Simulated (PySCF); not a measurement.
Members of one series of related molecules.

All values: PBE0/def2-SVPD (PySCF) at GFN2-xTB geometries, gas phase, one conformer each. Core orbitals are frozen in the response; Δα² is half the sum of the squared differences of the principal polarisabilities.

Question: Rank by mean static polarisability, highest first.
A. `Fc1cccnc1`
B. `Cc1cccnc1`
C. `NCc1cnccc1`
D. `CC(=O)c1cccnc1`
E. `C/N=C/c1cnccc1`

Answer: E (14.88 Å³), D (13.15 Å³), C (12.32 Å³), B (10.93 Å³), A (9.09 Å³).

Question: Rank by polarisability anisotropy Δα, lowest first.
A. `[CH3:1][C:2](=[O:3])[c:4]1[cH:5][cH:6][cH:7][n:8][cH:9]1` with C1–C2–C4–C5 180° (3-acetylpyridine)
B. `[CH3:1]/[N:2]=[CH:3]/[c:4]1[cH:5][cH:6][cH:7][n:8][cH:9]1` with N2–C3–C4–C5 1°
C. `Fc1cccnc1` (3-fluoropyridine)
D. `c1c(C)cncc1` (3-methylpyridine)

Answer: C (5.29 Å³), D (6.26 Å³), A (8.51 Å³), B (11.80 Å³).

All values together:

| SMILES | formula | μ (D) | HOMO (eV) | LUMO (eV) | α (Å³) | Δα (Å³) | electrons | α per electron (Å³) |
| --- | --- | --- | --- | --- | --- | --- | --- | --- |
| Cc1cccnc1 | C6H7N | 2.47 | -7.26 | -0.75 | 10.93 | 6.26 | 50 | 0.219 |
| C/N=C/c1cccnc1 | C7H8N2 | 1.56 | -7.35 | -1.64 | 14.88 | 11.80 | 64 | 0.233 |
| NCc1cccnc1 | C6H8N2 | 1.93 | -6.95 | -0.90 | 12.32 | 6.30 | 58 | 0.212 |
| CC(=O)c1cccnc1 | C7H7NO | 1.04 | -7.50 | -2.03 | 13.15 | 8.51 | 64 | 0.206 |
| Fc1cccnc1 | C5H4FN | 2.04 | -7.73 | -1.16 | 9.09 | 5.29 | 50 | 0.182 |

Conformers: `[CH3:1]/[N:2]=[CH:3]/[c:4]1[cH:5][cH:6][cH:7][n:8][cH:9]1` with N2–C3–C4–C5 1°; `[NH2:1][CH2:2][c:3]1[cH:4][cH:5][cH:6][n:7][cH:8]1` with H–N1–C2–C3 60° and -58°, N1–C2–C3–C4 86°; `[CH3:1][C:2](=[O:3])[c:4]1[cH:5][cH:6][cH:7][n:8][cH:9]1` with C1–C2–C4–C5 180°.

Time and hardware: 5 timed runs behind this (TDDFT PBE0/def2-SVPD; inputs of 11 to 17 atoms) took 18 to 51 s of wall time each (median 36 s), on one thread (processor not recorded).
